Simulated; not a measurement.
Reaction (substitution at a C–C bond): `C#CCCCCCC` + `[AlH2][SH]` → `CCC[S][AlH2]` + `C#CCCC`

Gas-phase electronic energies from the program, PBE0-D4/def2-TZVP geometries. CCSD(T)/CBS is the MP2 limit (def2-TZVPP, def2-QZVPP) plus CCSD(T) − MP2 in def2-TZVPP, frozen cores. This one scheme is used for every species. Functionals use def2-TZVPP. B3LYP here is the variant with VWN-RPA as its local correlation; programs differ in this. Each species was taken in one conformer, which may not be the lowest.

| level | ΔE (kJ/mol) |
| --- | --- |
| PBE-D4 | 6.5 |
| B3LYP-D4 | 8.3 |
| ωB97X-V | 13.8 |
| ωB97M-V | 13.7 |
| B3LYP | 7.4 |
| HF/def2-QZVPP | 12.9 |
| SCS-MP2/def2-QZVPP | 11.7 |
| CCSD/CBS(def2) | 14.6 |

What does CCSD(T)/CBS give? (An estimate is asked.)

The program gave: +13.1 kJ/mol. The listed levels differ from it by -6.6, -4.8, 0.7, 0.6, -5.7, -0.2, -1.4, 1.5 kJ/mol.

Largest T1 diagnostic among the species: 0.011.

From PBE to PBE0 (25 % exact exchange), in def2-TZVPP and without D4, ΔE moves by +3.8 kJ/mol.

CCSD(T)/CBS has its own doubt, a few kJ/mol and more with outer-core shells, so smaller differences from it don't rank the levels.

Wall times of runs on species here: CCSD(T)/def2-TZVPP single point (4 runs), 5.5 s to 15 min each. They ran on 2 to 4 threads of AMD EPYC 7R13 or Arm Neoverse V1 (where recorded), plus one NVIDIA H100 GPU for one of the runs. Some shared hosts and GPUs; development build.
